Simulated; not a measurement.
All-electron atom: Pu49+ in [Kr] 4d9.

Calculated with a radial shooting solver on a logarithmic mesh with Libxc functionals: scalar-relativistic Kohn-Sham, LB94 model potential, spin-polarised, spherical densities, finite nucleus; open shells are filled with parallel spins first (spin-orbit coupling, left out, can overturn this in heavy ions); Fermi nuclear charge, rms radius 5.8948 fm.

Energy parts (hartree):
kinetic: 33427.3726
electron-nucleus: -66916.3005
Hartree: 5967.4800
(The LB94 potential has no energy functional, so no total or exchange-correlation energy is given.)

Orbitals (lengths in bohr, moments of r in powers of bohr; r(max) is where P^2 peaks):
orbital  occ.  eigenvalue (hartree)      <r^2>    r(max)
1s down     1             -4591.288  0.0002457  0.007809
1s up       1             -4591.286  0.0002457  0.007809
2s up       1             -937.7161   0.003657   0.04668
2s down     1             -937.7003   0.003657   0.04668
2p up       3             -789.2061   0.003305   0.04012
2p down     3             -789.1938   0.003304   0.04012
3s up       1             -303.0298    0.02309    0.1320
3s down     1             -303.0127    0.02309    0.1320
3p up       3             -261.7908    0.02478    0.1351
3p down     3             -261.7758    0.02478    0.1351
3d up       5             -227.5986    0.02055    0.1104
3d down     5             -227.5659    0.02055    0.1104
4s up       1             -133.6599    0.09537    0.2840
4s down     1             -133.5873    0.09534    0.2840
4p up       3             -119.0137     0.1071    0.3006
4p down     3             -118.9363     0.1071    0.3005
4d up       5             -105.5947     0.1083    0.2968
4d down     4             -105.5220     0.1082    0.2967
5s up       0             -75.19418     0.2871    0.5189
5s down     0             -75.14924     0.2872    0.5190
5p up       0             -68.70907     0.3216    0.5511
5p down     0             -68.66727     0.3218    0.5512

The highest occupied level is 4d down at -2871.4 eV. The spin density at the nucleus is -19.34 e/bohr^3 (1s 3.35, 2s -36.31, 3s 50.68, 4s -37.06). The electron density at the nucleus is 8.031e+06 e/bohr^3 (large components only). Summed over all electrons, <r^2> = 2.236 bohr^2, which gives a Langevin (diamagnetic) susceptibility term of -1.77 x 10^-6 cm^3/mol.

Cost: the calculation behind this took 0.41 s of wall time on one thread (processor not recorded).
